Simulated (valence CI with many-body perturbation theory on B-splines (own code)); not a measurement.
**Which ion has this spectrum?**

A relativistic CI+MBPT calculation for an atom or ion with 33 electrons gives these levels (eV):

```
  J  Parity       E     g
3/2     odd    0.00  1.34
3/2    even  197.64  0.78
3/2     odd  206.50  1.46
5/2     odd  213.18  1.19
1/2     odd  221.75  0.66
5/2    even  251.01  1.20
5/2    even  337.67  1.47
1/2    even  356.45  2.06
3/2    even  358.43  1.18
5/2    even  402.92  0.96
3/2    even  403.83  0.90
1/2    even  403.94  0.19
7/2    even  409.86  1.03
5/2    even  428.10  1.17
```

The energies are calculated, and their last digits are not significant.

(1) Which is it?
A. Rn53+
B. Ra55+
C. At52+
D. Po51+

Answers

(1) A. Rn53+, ground level (4s^2 4p1/2^2 4p3/2) J=3/2.

The calculation behind this took 3.8 min (wall time) on one thread of Arm Neoverse V1. The host was shared with other jobs.
